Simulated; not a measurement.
Caution: the highest occupied level lies above zero, a sign of self-interaction error and of too few diffuse functions. This singlet lies 1.09 eV below the relaxed triplet at the level frozen-core CCSD(T)/aug-cc-pVTZ.

Species: H2AlO, SMILES `[OH][AlH-]` (lower singlet) (charge -1, multiplicity 1).

**Question.** Give a relaxed geometry from B3LYP-D3(BJ)/def2-TZVPD.

**Answer.** Several could match; the one computed here: the end point of this relaxation, one of several conformers (outside a Z-matrix the atoms follow the SMILES, hydrogens last).
Z-matrix (Å, degrees):
```
O
H 1 0.9618
Al 1 1.8013 2 112.66
H 3 1.7373 1 97.12 2 -0.34
```
